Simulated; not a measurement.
**Relative stability**

Two isomers of CH$_{2}$BFSi, closed shell, relaxed at PBE0-D4/def2-TZVP (vibrations not checked).

A:

```xyz
6
angstrom
B -0.1958 0.6385 -0.0362
Si -0.7015 -1.4275 -0.4881
C 0.6189 -0.5194 0.2589
F 1.7957 -0.7140 0.8282
H -1.2580 0.2010 -0.6092
H -0.2592 1.8214 0.0465
```

B:

F1  (-1.011, -2.422, 0.104)
Si2  (-0.620, -0.890, -0.010)
C3  (0.802, 0.036, 0.150)
B4  (-0.356, 0.952, -0.186)
H5  (1.851, 0.244, 0.327)
H6  (-0.666, 2.079, -0.385)
(Å)

Basis: def2-TZVPP; cores frozen in the correlated methods. B3LYP uses VWN-RPA correlation.

**Question.** Which structure is lower at CCSD(T), and by how much? (Judge from chemistry; the value comes from the calculation.)

**Answer.** Computed: B, by 34.63 kcal/mol (electronic energy, against the other). By their contacts, A is CH₂BFSi ([F][C]1[BH]2[H][Si]21) and B is CH₂BFSi ([F][Si]1[BH][CH]1).

All methods give the same order:

| method | E(B) − E(A) (kcal/mol) |
| --- | --- |
| PBE-D4 | -28.87 |
| r2SCAN-D4 | -33.87 |
| PBE0-D4 | -30.61 |
| B3LYP-D4 | -31.12 |
| wB97M-V | -30.90 |
| HF | -35.40 |
| MP2 | -37.91 |
| CCSD | -34.70 |
| CCSD(T) | -34.63 |

The T1 diagnostic stays at or below 0.016.

Labels in which every atom is bracketed show which atoms are joined, not bond orders.

Run times: 12 timed runs behind this (inputs of 6 atoms) took 1.1 to 20 s of wall time each (median 2.1 s), on 2 threads of Arm Neoverse V2. For example: PBE-D4/def2-TZVPP (2 runs), 1.1 to 1.2 s each; CCSD(T)/def2-TZVPP (2 runs), 17 to 20 s each. Each time covers all that its run computed. The hosts were shared, and the program was a development build.
